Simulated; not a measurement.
Born–Oppenheimer molecular dynamics of ClF2HSi (5 atoms, charge 0, multiplicity 1). It starts from a relaxed structure.

Method: RKS PBE/def2-SVP.

```yaml
ensemble: NVT, Nosé–Hoover chain
time_step: 1 fs
steps_asked: 250
set_temperature: 2000 K
thermostat: time constant 100 fs, chain length 5
seed: 883322
```

Frames 10 fs apart, positions in Å, forces in eV/Å.

Velocities at 0 fs (Å/ps):

```
Si 0.12 -8.36 8.21
Cl -4.73 0.10 1.62
F 5.14 8.00 -15.06
F 5.34 3.21 -2.35
H -34.73 18.15 42.38
```

```xyz
5
Properties=species:S:1:pos:R:3:forces:R:3 time_fs=0 energy_less_start_eV=0.000 T=2000
Si -0.011 -0.020 0.029 0.00 0.01 0.00
Cl 0.010 0.018 2.075 0.00 0.00 0.00
F 1.516 0.011 -0.511 -0.01 0.01 0.00
F -0.748 1.317 -0.511 0.01 0.00 0.00
H -0.704 -1.220 -0.498 -0.01 -0.01 0.00
5
Properties=species:S:1:pos:R:3:forces:R:3 time_fs=10 energy_less_start_eV=0.480 T=771
Si -0.002 -0.079 0.094 0.24 2.03 -2.62
Cl -0.035 0.019 2.097 0.45 0.09 0.86
F 1.540 0.081 -0.648 -2.17 -0.93 1.36
F -0.686 1.331 -0.526 0.50 -1.46 0.72
H -0.997 -1.204 -0.206 0.99 0.28 -0.32
5
Properties=species:S:1:pos:R:3:forces:R:3 time_fs=20 energy_less_start_eV=0.277 T=1299
Si 0.026 -0.068 0.087 0.89 0.60 -0.82
Cl -0.069 0.022 2.136 0.43 0.04 -0.16
F 1.468 0.109 -0.722 -0.50 -0.90 1.15
F -0.607 1.285 -0.510 -0.94 0.43 0.09
H -0.728 -1.281 -0.281 0.11 -0.17 -0.26
5
Properties=species:S:1:pos:R:3:forces:R:3 time_fs=30 energy_less_start_eV=0.670 T=308
Si 0.073 -0.047 0.054 -1.34 -1.65 2.31
Cl -0.091 0.027 2.172 0.40 -0.08 -1.31
F 1.387 0.095 -0.749 3.88 0.07 -0.81
F -0.576 1.263 -0.490 -2.09 2.05 -0.44
H -0.318 -1.343 -0.503 -0.84 -0.40 0.25
5
Properties=species:S:1:pos:R:3:forces:R:3 time_fs=40 energy_less_start_eV=0.401 T=1022
Si 0.084 -0.074 0.075 -0.86 0.63 -0.86
Cl -0.102 0.029 2.176 0.52 -0.08 -1.14
F 1.458 0.077 -0.796 0.37 -0.25 0.92
F -0.634 1.320 -0.485 -0.04 -1.18 0.63
H -0.447 -1.429 -0.434 0.01 0.88 0.46
5
Properties=species:S:1:pos:R:3:forces:R:3 time_fs=50 energy_less_start_eV=0.565 T=646
Si 0.070 -0.069 0.082 0.45 2.31 -1.48
Cl -0.100 0.030 2.149 0.75 0.09 -0.38
F 1.560 0.047 -0.803 -2.35 -0.57 1.96
F -0.703 1.332 -0.453 0.82 -1.56 0.49
H -0.785 -1.250 -0.156 0.33 -0.27 -0.60
5
Properties=species:S:1:pos:R:3:forces:R:3 time_fs=60 energy_less_start_eV=0.277 T=1448
Si 0.067 -0.003 0.044 1.05 -1.00 0.25
Cl -0.077 0.033 2.110 0.68 0.02 -0.22
F 1.558 -0.009 -0.717 -1.43 0.05 1.12
F -0.741 1.280 -0.399 -0.43 1.50 -0.72
H -0.764 -1.148 -0.319 0.13 -0.57 -0.43
5
Properties=species:S:1:pos:R:3:forces:R:3 time_fs=70 energy_less_start_eV=0.409 T=1220
Si 0.078 0.027 0.007 -2.93 -2.53 0.82
Cl -0.035 0.036 2.062 0.31 -0.19 -0.12
F 1.504 -0.064 -0.576 3.32 0.74 -0.79
F -0.796 1.287 -0.375 -0.42 1.39 -0.70
H -0.455 -1.207 -0.742 -0.29 0.59 0.79
5
Properties=species:S:1:pos:R:3:forces:R:3 time_fs=80 energy_less_start_eV=0.222 T=1816
Si 0.017 -0.006 -0.005 -0.68 0.70 -0.78
Cl 0.017 0.034 2.011 -0.07 -0.26 0.70
F 1.574 -0.085 -0.454 0.02 0.64 -0.12
F -0.870 1.359 -0.384 1.11 -1.11 -0.09
H -0.521 -1.166 -0.762 -0.39 0.03 0.28
5
Properties=species:S:1:pos:R:3:forces:R:3 time_fs=90 energy_less_start_eV=0.610 T=959
Si -0.076 -0.022 -0.034 2.46 1.75 0.18
Cl 0.070 0.026 1.976 -0.28 -0.19 0.95
F 1.658 -0.076 -0.341 -3.37 0.18 -0.41
F -0.895 1.387 -0.401 1.13 -1.18 -0.23
H -0.911 -1.101 -0.537 0.06 -0.55 -0.49
5
Properties=species:S:1:pos:R:3:forces:R:3 time_fs=100 energy_less_start_eV=0.620 T=1017
Si -0.104 -0.001 -0.064 1.77 -0.81 1.39
Cl 0.118 0.011 1.965 -0.69 -0.13 0.85
F 1.589 -0.055 -0.245 -2.17 0.09 -1.39
F -0.868 1.363 -0.432 0.21 0.43 -0.67
H -1.030 -1.129 -0.519 0.88 0.41 -0.18
5
Properties=species:S:1:pos:R:3:forces:R:3 time_fs=110 energy_less_start_eV=0.661 T=1064
Si -0.078 0.012 -0.046 -3.31 -0.94 1.08
Cl 0.148 -0.008 1.978 -1.20 -0.13 1.18
F 1.431 -0.027 -0.216 4.84 0.23 -2.25
F -0.824 1.352 -0.496 -0.19 0.58 -0.34
H -0.660 -1.149 -0.799 -0.13 0.26 0.33
```

Of the whole run (250 fs, mean temperature of the second half 2042 K): The conserved energy stayed within 1.5 meV per atom of its start (net change 1.1 meV per atom), so the integration is sound. A run of 0.25 ps of so small a system gives no equilibrium averages.

The run took 10 min on 1 thread of Arm Neoverse N1 (shared host), peak memory 0.11 GiB.
